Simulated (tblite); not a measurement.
Compound: C5H11NO3Si.
Structure used (GFN2-xTB), in Å, numbered top down from 1:
```xyz
21
C5H11NO3Si angstrom
C      3.8709   -0.0122    0.5603
C      2.5349    0.6519    0.3180
O      2.3293    1.8325    0.4862
N      1.5446   -0.1639   -0.1067
Si     0.0006    0.5414   -0.4512
O     -0.7265   -0.6204   -1.3448
C     -2.1221   -0.7205   -1.2819
C     -2.6214   -0.7559    0.1586
C     -2.2514    0.5297    0.8909
O     -0.8616    0.7404    0.9122
H      3.7699   -0.7655    1.3391
H      4.5960    0.7330    0.8733
H      4.2163   -0.4961   -0.3510
H      1.7552   -1.1328   -0.2827
H      0.0976    1.7765   -1.2113
H     -2.5699    0.1323   -1.8066
H     -2.4013   -1.6389   -1.8072
H     -3.7030   -0.8879    0.1724
H     -2.1490   -1.5980    0.6670
H     -2.7376    1.3837    0.4038
H     -2.5804    0.4877    1.9337
```

Level: GFN2-xTB in tblite, geometry and Hessian alike; calculated harmonic values, unscaled, isolated species. Errors from tens to a few hundred cm⁻¹ against measured bands are possible. Modes of hydrogen on silicon can be 10 to 20 % off. One conformer, not necessarily the lowest.

Harmonic wavenumbers (cm⁻¹): 44.0, 62.1, 73.6, 95.8, 132.0, 165.1, 192.1, 250.6, 294.0, 357.8, 396.2, 412.8, 498.1, 549.6, 574.8, 584.2, 693.2, 741.2, 757.6, 801.9, 869.0, 905.0, 909.4, 936.6, 967.7, 1000.8, 1002.9, 1023.9, 1114.6, 1119.7, 1146.2, 1181.7, 1188.3, 1218.8, 1255.4, 1322.6, 1336.7, 1340.1, 1363.6, 1384.8, 1451.1, 1456.8, 1466.9, 1478.0, 1488.4, 1744.1, 2362.1, 2899.3, 2903.4, 2942.3, 2943.7, 2994.3, 3002.9, 3023.3, 3026.3, 3064.7, 3469.0.

A = 2838, B = 656.8, C = 595.6 MHz; mass 161.051 u (most abundant isotopes); point group C1, symmetry number 1.

Problem. What is the zero-point energy?

Solution. Half the sum of the wavenumbers: 35991 cm⁻¹ = 430.55 kJ/mol.

Problem. Entropy at 298.15 K, 1 bar (ideal gas, RRHO, classical rotation)?

Solution. Translation 172.23, rotation 125.73, vibration 148.59: S = 446.5 J/(mol K).

Problem. And Cp and H(298.15 K) − H(0)?

Solution. Cp = 180.16 J/(mol K), of which vibrations give 146.90 (their classical limit is 57 R = 473.9); H(298.15 K) − H(0) = 32.60 kJ/mol without the zero-point energy, 22.68 from vibrations.

Problem. What must be added to the electronic energy to get the Gibbs energy at 298.15 K and 1 bar?

Solution. ZPE + [H(298.15 K) − H(0)] − T·S = 430.55 + 32.60 − 133.14 = 330.01 kJ/mol.

Problem. Blend soft modes into free rotors: weight 1/[1 + (100 cm⁻¹/ν̃)⁴] for the oscillator and the rest for a rotor with moment μB/(μ + B), μ = h/(8π²ν), B = 10⁻⁴⁴ kg m². What vibrational entropy results?

Solution. 134.39 J/(mol K) in place of 148.59, which changes −T·S at 298.15 K by +4.23 kJ/mol.

Hindered rotation and anharmonicity are outside this model. Other conformers, if any are populated, would add a mixing term that is left out. The structure is chiral; the term R ln 2 for an equal mix with its mirror image is left out.

Timing: the GFN2-xTB harmonic vibrations run behind this (21 atoms in its input) needed 1.6 s of wall time on one thread of Arm Neoverse N1. The host was shared, so the time is rough.
